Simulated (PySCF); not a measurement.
# Steps of a relaxation of [Y(NCS)2]+

[Y(NCS)2]+ (singlet). PySCF 2.14.0, RKS PBE0, Y def2-SVP with ECP28, N def2-SVP, C def2-SVP, S def2-SVP; non-relativistic Hamiltonian with scalar-relativistic core potentials where named; density fitting; no spin-orbit coupling. Origin of the start: template. Columns: position (Å) and force (eV/Å). Energies are counted from the last step; some of the 16 steps are shown. Forces carry noise of the integration grid, about 0.01 to 0.03 eV/Å.

Run from Python with OMP_NUM_THREADS=2. Where DIIS fails, smearing, a level shift and second-order steps follow.
It took 94 s on 2 threads of Arm Neoverse V1, on a shared host, from the converged density of the start.

```xyz
7
step 0  E = 1.036 eV
Y     0.0000    0.0000   -0.9429     0.00    0.00    2.39
N     2.0882    0.0000   -0.0084    -4.53    0.00   -2.11
C     3.1744    0.0000    0.4777     3.67    0.00    1.77
S     4.6440    0.0000    1.1354    -1.86    0.00   -0.85
N    -2.0882    0.0000   -0.0084     4.53    0.00   -2.11
C    -3.1744    0.0000    0.4777    -3.67    0.00    1.77
S    -4.6440    0.0000    1.1354     1.86    0.00   -0.85
```

```xyz
7
step 5  E = 0.039 eV
Y     0.0000    0.0000   -1.1202     0.00    0.00    0.10
N     1.7883    0.0000   -0.0766    -0.30    0.00   -0.13
C     2.8505    0.0000    0.5205     0.51    0.00    0.24
S     4.2329    0.0000    1.2493    -0.41    0.00   -0.15
N    -1.7883    0.0000   -0.0766     0.30    0.00   -0.13
C    -2.8505    0.0000    0.5205    -0.51    0.00    0.24
S    -4.2329    0.0000    1.2493     0.41    0.00   -0.15
```

```xyz
7
step 10  E = 0.006 eV
Y     0.0000    0.0000   -1.3373     0.00    0.00    0.01
N     1.7145    0.0000   -0.2045     0.29    0.00    0.07
C     2.6938    0.0000    0.5292    -0.16    0.00    0.06
S     3.9284    0.0000    1.4772    -0.10    0.00   -0.14
N    -1.7145    0.0000   -0.2045    -0.29    0.00    0.07
C    -2.6938    0.0000    0.5292     0.16    0.00    0.06
S    -3.9284    0.0000    1.4772     0.10    0.00   -0.14
```

**Question.** Where does the relaxation end?

**Answer.** It converges at step 15 in C2v:
```xyz
7
step 15  E = 0
Y     0.0000    0.0000   -1.3935
N     1.7135    0.0000   -0.2576
C     2.6371    0.0000    0.5413
S     3.8224    0.0000    1.5462
N    -1.7135    0.0000   -0.2576
C    -2.6371    0.0000    0.5413
S    -3.8224    0.0000    1.5462
```

**Question.** How did the contacts change?

**Answer.** 
```
    contact  start (Å)  end (Å)
Y1–N2 (NCS)      2.288    2.056
Y1–N5 (NCS)      2.288    2.056
```
